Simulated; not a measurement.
The nobelium ion No2+, 100 electrons, occupied as [Rn] 5f10 6d2 7p2 (not the ground configuration). Method: non-relativistic Kohn-Sham, BLYP, spin-unpolarised, spherical densities, point nucleus; relativity is left out, which matters for an element this heavy; computed with a radial shooting solver on a logarithmic mesh with Libxc functionals.

Unscreened Slater integrals over Kohn-Sham orbitals (hartree).

\begin{tabular}{lr}
integral & value \\ \hline
F0(7p,7p) & 0.24500 \\
F2(7p,7p) & 0.13629 \\
F0(7p,6d) & 0.29321 \\
F2(7p,6d) & 0.10678 \\
G1(7p,6d) & 0.043039 \\
G3(7p,6d) & 0.037470 \\
F0(7p,6p) & 0.30377 \\
F2(7p,6p) & 0.083175 \\
G0(7p,6p) & 0.014284 \\
G2(7p,6p) & 0.020385 \\
F0(7p,5f) & 0.31772 \\
F2(7p,5f) & 0.048909 \\
G2(7p,5f) & 0.011835 \\
G4(7p,5f) & 0.010840 \\
F0(6d,6d) & 0.45631 \\
F2(6d,6d) & 0.24606 \\
F4(6d,6d) & 0.16585 \\
F0(6d,6p) & 0.50953 \\
F2(6d,6p) & 0.26226 \\
G1(6d,6p) & 0.31281 \\
G3(6d,6p) & 0.19696 \\
F0(6d,5f) & 0.56580 \\
F2(6d,5f) & 0.17288 \\
F4(6d,5f) & 0.087186 \\
G1(6d,5f) & 0.063642 \\
G3(6d,5f) & 0.056236 \\
G5(6d,5f) & 0.045031 \\
F0(6p,6p) & 0.59409 \\
F2(6p,6p) & 0.32739 \\
F0(6p,5f) & 0.70237 \\
F2(6p,5f) & 0.27217 \\
G2(6p,5f) & 0.12463 \\
G4(6p,5f) & 0.10028 \\
F0(5f,5f) & 1.0235 \\
F2(5f,5f) & 0.52053 \\
F4(5f,5f) & 0.34533 \\
F6(5f,5f) & 0.25580 \\
\end{tabular}

Derived for the open shells (J is the average intra-shell exchange parameter used in DFT+U). 5f: F4/F2 = 0.663, F6/F2 = 0.491, J = (286 F2 + 195 F4 + 250 F6)/6435 = 0.04354 hartree. 6d: Racah B = F2/49 - 5 F4/441 = 0.003141 hartree, C = 35 F4/441 = 0.01316 hartree, C/B = 4.19, F4/F2 = 0.674, J = (F2 + F4)/14 = 0.02942 hartree. 7p: J = F2/5 = 0.02726 hartree.

Run time: the run behind this took 0.1 s on one thread (processor not recorded).
